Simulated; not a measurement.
Values are calculated unless marked as measured or tabulated.
Rg, configuration [Rn] 5f14 6d10 7d1 (a chosen configuration; the ground configuration is not known). Level of theory: Dirac Kohn-Sham, PBE, spin-unpolarised, spherical densities, finite nucleus; open shells are shared between the two j in proportion to 2j + 1; Fermi nuclear charge, rms radius 6.05 fm (estimated from 0.836 A^(1/3) + 0.57 fm) (a radial shooting solver on a logarithmic mesh with Libxc functionals).

Spin-orbit splittings of the eigenvalues, e(l+1/2) - e(l-1/2), with zeta = 2 splitting/(2l+1) and mean radii in bohr:

| shell | occ. | splitting (eV) | zeta (eV) | <r> j=l-1/2 | <r> j=l+1/2 |
|---|---|---|---|---|---|
| 2p | 6 | 10300 | 6866 | 0.03187 | 0.04508 |
| 3p | 6 | 2484 | 1656 | 0.1003 | 0.1239 |
| 3d | 10 | 429.5 | 171.8 | 0.1056 | 0.1120 |
| 4p | 6 | 704.5 | 469.7 | 0.2284 | 0.2715 |
| 4d | 10 | 114.9 | 45.98 | 0.2630 | 0.2745 |
| 4f | 14 | 33.67 | 9.620 | 0.2540 | 0.2593 |
| 5p | 6 | 199.7 | 133.2 | 0.4700 | 0.5552 |
| 5d | 10 | 28.44 | 11.38 | 0.5888 | 0.6146 |
| 5f | 14 | 5.822 | 1.663 | 0.7234 | 0.7412 |
| 6p | 6 | 39.87 | 26.58 | 1.023 | 1.266 |
| 6d | 10 | 2.840 | 1.136 | 1.719 | 1.865 |
| 7p | 0 | 2.882 | 1.921 | 3.085 | 4.234 |
| 7d | 1 | 0.02632 | 0.01053 | 10.32 | 10.59 |

Timing: the calculation behind this took 0.25 s (wall time) on one thread (processor not recorded).
